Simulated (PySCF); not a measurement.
# Electron correlation in Sg⁹⁴⁺ (seaborgium, charge +94)

[Ne] 3s2, closed-shell 1S. Calculation: PySCF 2.14, in an even-tempered Gaussian basis (16 s from 41 bohr⁻², ratio 2.5; 13 p from 53 bohr⁻², ratio 2.5; 4 d from 190 bohr⁻², ratio 2.7; 4 f from 280 bohr⁻², ratio 2.7); scalar relativity by spin-free X2C-1e. Frozen: 1s2; 10 electrons correlated; the 18 highest virtual orbitals of each spin left out.

```tsv
level	correlation energy (mhartree)
CCSD	-526.63
(T)	-0.09
CCSD(T)	-526.72
```

Diagnostics: T1 = 3.4e-05, D1 = 0.0001, largest double amplitude 0.011.

Cost of the coupled-cluster step: about 4 core-seconds, for 10 correlated electrons.

At this charge the one-electron X2C treatment keeps the bare 1/r₁₂, with no two-electron picture change or Breit term. The effect here is smaller than on the frozen 1s shell; and a scalar Hamiltonian misses the large spin-orbit splitting of the p shells, which matters for ns² → np² pairs.
